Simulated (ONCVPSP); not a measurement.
## What one change does to a pseudopotential (nobelium, ONCV)

ONCVPSP 4.0.1 input, shortened (lines: element, Z, core and valence counts, functional; n l f; lmax; l rc ep ncon nbas qcut; lloc lpopt rc5 dvloc0; l nproj debl; icmod fcfact rcfact), PBE, scalar-relativistic:

```
  No 102.00   14    3        4      upf
    1    0    2.00
    2    0    2.00
    2    1    6.00
    3    0    2.00
    3    1    6.00
    3    2   10.00
    4    0    2.00
    4    1    6.00
    4    2   10.00
    4    3   14.00
    5    0    2.00
    5    1    6.00
    5    2   10.00
    6    0    2.00
    5    3   14.00
    6    1    6.00
    7    0    2.00
    3
    0    2.60    0.00    5    9    2.80
    1    2.40    0.00    4    8    5.80
    2    1.95    0.14    3    7    4.40
    3    1.25    0.00    4    8   12.40
    3    5    1.25    0.00
    0    1    1.90
    1    2    2.30
    2    2    1.60
    3    0    0.80
    3    3.75    1.20
```

In the d channel the program set the typed energies aside and used 0.050, 1.650 Ha.

Change: f: qcut 16.2.

Cutoffs: the cutoffs (Ha) at which the residual kinetic energy of the hardest occupied pseudo-wave falls to 1 and 0.1 mHa per electron; they do not see the model core or the augmentation charge, which bear on the density cutoff. Errors are all-electron minus pseudo energies relative to the spin-unpolarised reference configuration.

Predict the effect on cutoff, ghosts and configuration errors.

The potential gets harder (67 Ha and 75 Ha → 87 Ha and 99 Ha); both files keep a bound ghost (p, s); the lowest positive-energy flag moves from d at 73.0 eV to d at 28.6 eV; the errors of the 4 common tests hardly move; the range in which the d phases agree widens (upper end 2.7 → at the end of the scan); the range in which the f phases agree widens (upper end 3.5 → 4.8). The waves are optimised to have the least kinetic energy above qcut, so the cutoff follows it (qcut²/2 in Ha).

```csv
quantity,base,changed
"cutoff, loose",67 Ha,87 Ha
"cutoff, tight",75 Ha,99 Ha
loose cutoff by channel,"s 5.5 Ha, p 6.9 Ha, f 67 Ha","s 5.5 Ha, p 6.9 Ha, f 87 Ha"
bound ghosts,"s, p","s, p"
GHOST(+) flags under 300 eV,d at 73.0 eV,d at 28.6 eV
"error for 5f14 6p6 7s1, meV [ΔE 6.88 eV]",-4.5,-3.9
"error for 5f14 6p6 7s0, meV [ΔE 19.82 eV]",-21,-20
"error for 5f13 6p6 7s0, meV [ΔE 48.54 eV]",+178,+183
"error for 5f14 6p6 7s0 7p2, meV [ΔE 7.45 eV]",-20,-18
s: phases at 2.64 bohr within 0.05 rad from the reference energy up to (Ha; the scan ends near 5),0.7,0.5
p: phases at 2.44 bohr within 0.05 rad from the reference energy up to (Ha; the scan ends near 5),to the end of the scan,to the end of the scan
d: phases at 1.98 bohr within 0.05 rad from the reference energy up to (Ha; the scan ends near 5),2.7,to the end of the scan
f: phases at 1.27 bohr within 0.05 rad from the reference energy up to (Ha; the scan ends near 5),3.5,4.8
"rms error of d²Exc/dni dnj with the model core, mHa",2.54,2.49
```

 A true bound ghost makes a file unfit for plane-wave use even where its test errors are small: the radial tests pick states by their node count and pass the ghost by.

Of two timed runs behind this, the shorter took 3.9 s of wall time and the longer 4.1 s, on one thread (processor not recorded).
